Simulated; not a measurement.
Effect of the nuclear size on neutral tennessine, [Rn] 5f14 6d10 7s2 7p5. Calculated with a radial shooting solver on a logarithmic mesh with Libxc functionals: Dirac Kohn-Sham, LDA (Slater exchange, Perdew-Wang correlation), spin-unpolarised, spherical densities, finite nucleus; open shells fill j = l - 1/2 first; Fermi nuclear charge, rms radius 6.13 fm. The rms radius is varied about that value; shifts are against it.

| rms radius (fm) | total energy shift (eV) | density at nucleus (e/bohr^3) | 1s1/2 shift (meV) | 2s1/2 shift (meV) | 6s1/2 shift (meV) | 6p1/2 shift (meV) | 7s1/2 shift (meV) | 7p1/2 shift (meV) | 7p3/2 shift (meV) |
|---|---|---|---|---|---|---|---|---|---|
| 5.2402 | -1240 | 6.508e+07 | -427000 | -97100 | -551 | -99.4 | -89.2 | -9.65 | 3.92 |
| 5.7918 | -468 | 5.861e+07 | -162000 | -36700 | -208 | -37.7 | -33.7 | -3.66 | 1.49 |
| 6.1289 | 0 | 5.524e+07 | 0.000 | 0.000 | 0.000 | 0.000 | 0.000 | 0.000 | 0.000 |
| 6.4047 | 382 | 5.275e+07 | 132000 | 29900 | 170 | 30.9 | 27.5 | 3.00 | -1.22 |
| 7.2015 | 1480 | 4.664e+07 | 512000 | 116000 | 658 | 120 | 106 | 11.7 | -4.74 |

Slopes of the eigenvalues against <r^2> in GHz/fm^2, as finite differences over the two radii next to the reference (eigenvalue slopes, not the field-shift constants of lines): 1s1/2 9500000, 2s1/2 2160000, 6s1/2 12200, 6p1/2 2220, 7s1/2 1980, 7p1/2 216, 7p3/2 -87.6.

Time and hardware: 5 timed runs behind this took 0.29 s of wall time each, on one thread (processor not recorded).
